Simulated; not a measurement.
Sr4+, configuration [Ar] 3d10 4p4 5p2 (not the ground configuration).

All-electron calculation, scalar-relativistic Kohn-Sham, SCAN, spin-unpolarised, spherical densities, finite nucleus; meta-GGA in the generalised Kohn-Sham scheme; Fermi nuclear charge, rms radius 4.224 fm. Program: a radial shooting solver on a logarithmic mesh with Libxc functionals.

Energy parts (hartree):
part                       energy
total                 -3171.19109
kinetic                3252.23279
electron-nucleus      -7557.08546
Hartree                1236.92682
exchange-correlation   -103.26524

Orbitals (lengths in bohr, moments of r in powers of bohr; <r^-3> diverges for s and p1/2):
orbital  occ.  eigenvalue (hartree)  <r^-3>
1s          2             -589.7029       -
2s          2             -82.47871       -
2p          6             -73.47254    1804
3s          2             -15.04150       -
3p          6             -12.09709   281.0
3d         10              -7.26387   35.60
4p          4              -2.85320   42.19
5p          2              -1.12862   10.16

The highest occupied level is 5p at -30.711 eV. The electron density at the nucleus is 6.18e+04 e/bohr^3 (large components only). The density falls to 0.001 e/bohr^3 at r = 4.43 bohr.

Empty levels of this run are not shown, since the potential may be unsettled where no density lies.

Run time: the run behind this needed 0.1 s (wall time) on one thread of Arm Neoverse V2. The host was shared with other jobs.
